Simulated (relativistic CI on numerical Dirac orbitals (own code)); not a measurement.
# Hs⁹⁸⁺: sensitivity of the levels to the model

Base calculation: Dirac-Coulomb-Breit CI, orbitals from a KLI potential per configuration, QED by a radiative potential, unscaled Slater integrals.

CI space (outside the closed core 1s2): 2s²2p⁶, 2s²2p⁵3s, 2s²2p⁵3p, 2s²2p⁵3d, 2s2p⁶3s, 2s²2p⁵4s, 2s2p⁶3p, 2s²2p⁵4p, 2s²2p⁵4d, 2s²2p⁴3s², 2s2p⁶3d, 2s²2p⁵4f, 2s²2p⁴3s3p, 2s²2p⁵5s, 2s²2p⁴3s3d, 2s²2p⁵5p, 2s²2p⁴3p², 2s²2p⁵5d, 2s²2p⁵5f, 2s²2p⁵5g, 2s²2p⁴3p3d, 2s²2p⁴3d², 2s2p⁵3s², 2s2p⁶4s, 2s2p⁶4p, 2s2p⁵3s3p, 2s2p⁶4d, 2s2p⁶4f, 2s2p⁵3s3d, 2s2p⁵3p², 2s2p⁵3p3d, 2s2p⁶5s, 2s2p⁶5p, 2s2p⁶5d, 2s2p⁶5f, 2s2p⁶5g. Levels of other configurations are missing.

Variants: (1) QED terms removed; (2) one mean potential for all configurations. Shifts of the energy above 2s²2p⁶ ¹S0, in eV, for the lowest level and the first level of each name with at least 55 % of one term (blank where a level changes its place among those of its configuration and J or its character, or is not in the variant):

```csv
Level,Base,Δ(1),Δ(2)
2s²2p⁶ ¹S0,0.0,0.0,0.0
2s²2p⁵3s ³P°2,17189.2,-5.5,-4.6
2s²2p⁵3s ¹P°1,17205.1,-5.5,-4.6
2s²2p⁵3p ³D3,20003.4,+13.1,-4.2
2s²2p⁵3p ¹P1,20005.7,+13.1,-4.2
2s²2p⁵3p ³P2,20027.8,+13.0,-4.3
2s²2p⁵3p ¹S0,20128.8,+13.1,-2.5
2s²2p⁵3d ³P°0,20264.2,+18.7,-5.0
2s²2p⁵3d ³P°1,20277.2,+18.7,-5.0
2s²2p⁵3d ³F°4,20754.1,+17.7,-5.0
2s²2p⁵3d ³D°3,20784.1,+17.7,-4.9
2s²2p⁵3d ¹P°1,20825.1,+17.7,-4.9
2s²2p⁵4s ³P°2,25911.0,+8.2,-6.4
2s²2p⁵4s ¹P°1,25916.0,+8.1,-6.4
```

At this charge energies of transitions that change n are usually good to better than 1 %, and those within a shell (Δn = 0) to a few per cent.

Ionisation energy from the two ground configurations alone: base 35918.8 eV; QED terms removed 35937.8 eV. The NIST ASD value (theoretical) is 35900 eV.

LS names give the leading component of a level, which can be under half, so a name can repeat, a term be missing and a line seem to break the LS rules.

Timing: 3 timed runs behind this took 0.76 to 2.3 s of wall time each, on one thread (processor not recorded).
